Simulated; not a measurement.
Reactions of C₂H₅FO (`COCF`).

Calculated with an electronic-structure code (gas phase, PBE0-D4/def2-TZVP geometries, no zero-point term in ΔE). CBS: MP2 limit from def2 TZ/QZ plus the TZ coupled-cluster correction, frozen cores. This one scheme is used for every species, atoms too. Functionals use def2-TZVPP. B3LYP here is the variant with VWN-RPA as its local correlation; programs differ in this. No spin–orbit coupling; open shells (•) take unrestricted orbitals. Spin–orbit coupling would lower the free atoms: a little for C, F, O. Bonds to Br, Se are less sure, by a few kJ/mol each and by 10 to 20 or more in all where they break to atoms, as the def2 sets lack core-valence functions. Scalar relativity is left out up to krypton. Each species was taken in one conformer, which may not be the lowest.

| reaction | CCSD(T)/CBS(def2) (kJ/mol) |
| --- | --- |
| `COCF` + `NC=O` → `O=CNCF` + CH₃OH | 3 |
| `COCF` → `[CH]F` + CH₃OH | 368 |
| `COCF` → `[CH2]` (triplet) + `OCF` | 393 |
| `COCF` → `[CH2]OC`• + F• | 503 |
| `COCF` + `O[SiH](O)Br` → `CO[SiH](O)Br` + `OCF` | ? |
| `COCF` + `O=CO` → `COCOC=O` + H–F | ? |
| `COCF` → 2 C• + F• + 5 H• + O• | 3409 |
| `COCF` + `B[Se]C` → `C[Se]BCF` + CH₃OH | ? |
| `COCF` → `[CH2]F`• + `C[O]`• | 424 |
| `COCF` → `[CH3]`• + `[O]CF`• | 378 |

Problem. Fill in the missing values. (An estimate is asked.)

Solution. Computed: `COCF` + `O[SiH](O)Br` → `CO[SiH](O)Br` + `OCF`: +12.0 kJ/mol; `COCF` + `O=CO` → `COCOC=O` + H–F: +2.2 kJ/mol; `COCF` + `B[Se]C` → `C[Se]BCF` + CH₃OH: -21.5 kJ/mol.

Largest T1 diagnostic: 0.021, for `[O]CF`•.

Wall-clock times of runs on species here (2 to 12 atoms): PBE0-D4/def2-TZVPP single point (19 runs), 0.15 to 5.5 s each; PBE0-D4/def2-TZVP vibrational analysis (17 runs), 1.2 s to 3.3 min each. They ran on 2 to 4 threads of various AMD EPYC and Arm Neoverse processors (where recorded). Some hosts were shared, so the times are rough. The program was a development build.
